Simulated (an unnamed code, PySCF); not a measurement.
C4H9 (SMILES C[C-](C)C), charge -1, singlet, geometry from GFN2-xTB, with bond 9-6 at 2.4 times its length. Base run: PySCF with CASSCF(2,4)/6-31G.

Here is a job for PySCF.
```python
from pyscf import gto, scf, mcscf
import numpy

mol = gto.M(
    atom='''
C     0.003661   -0.002580    0.509874
C     0.006049    1.421252   -0.057009
H    -0.001717    1.487431   -1.176831
H    -0.871860    1.980056    0.291022
H     0.893924    1.972031    0.278302
C     1.226828   -0.715732   -0.076588
H     1.271049   -0.740558   -1.197244
H     2.154877   -0.235280    0.258078
H     1.318391   -3.223176    0.723425
C    -1.234259   -0.704546   -0.058859
H    -1.294844   -0.728896   -1.178760
H    -1.277099   -1.748947    0.275063
H    -2.152985   -0.215700    0.289111
''',
    basis='6-31g',
    charge=-1,
    spin=0,
    verbose=3,
)

mf = scf.RHF(mol)
mf.kernel()
mc = mcscf.CASSCF(mf, 4, 2)
mc.fix_spin_(ss=0.0)
mc.kernel()
occ = numpy.linalg.eigvalsh(mc.fcisolver.make_rdm1(mc.ci, mc.ncas, mc.nelecas))[::-1]
ss = mc.fcisolver.spin_square(mc.ci, mc.ncas, mc.nelecas)[0]
print('natural occupations', occ.round(4), ' <S^2>', round(ss, 4))
```

Programs used: unnamed code, PySCF; a row that names a program was run with it.

Each row names what was changed in the base input (with any setting that the change needs).

| change | ΔE vs base (kcal/mol) | natural occupations | <S^2> of the state | outcome |
|---|---|---|---|---|
| base | 0.000 | 1.58 0.42 0.00 0.00 | 0.00 | converged |
| active space = 4 electrons, 6 orbitals | ___ | ___ | 0.00 | converged |
| code = unnamed; correction = SC-NEVPT2, all electrons | -231.1 | - | - | converged |
| active space = 2 electrons, 2 orbitals | 0.170 | 1.57 0.43 | 0.00 | converged |
| conv_tol = 1e-5 | 0.000 | 1.58 0.42 0.00 0.00 | 0.00 | converged |
| start = MP2 natural orbitals | 0.000 | 1.58 0.42 0.00 0.00 | 0.00 | converged |
| correction = SC-NEVPT2 | -230.9 | 1.58 0.42 0.00 0.00 | 0.00 | converged |
| orbitals = fixed (CASCI) | ___ | 1.91 0.09 0.00 0.00 | 0.00 | converged |
| orbitals = fixed (CASCI); correction = SC-NEVPT2 | ___ | 1.91 0.09 0.00 0.00 | 0.00 | converged |
| solver = newton | 0.000 | 1.58 0.42 0.00 0.00 | 0.00 | converged |
| active space = 4 electrons, 3 orbitals | - | - | - | not converged |

What belongs in the gaps?


- active space = 4 electrons, 6 orbitals, ΔE vs base (kcal/mol): -10.13
- active space = 4 electrons, 6 orbitals, natural occupations: 1.97 1.61 0.40 0.02 0.01 0.00
- orbitals = fixed (CASCI), ΔE vs base (kcal/mol): 30.96
- orbitals = fixed (CASCI); correction = SC-NEVPT2, ΔE vs base (kcal/mol): -220.8

Active orbitals are taken around the Fermi level unless the row says otherwise; CASSCF can end in different local minima, and two programs can end on different orbitals. State-averaged rows give the lowest state.

The unnamed code warned in this series: the state or the total is in doubt.
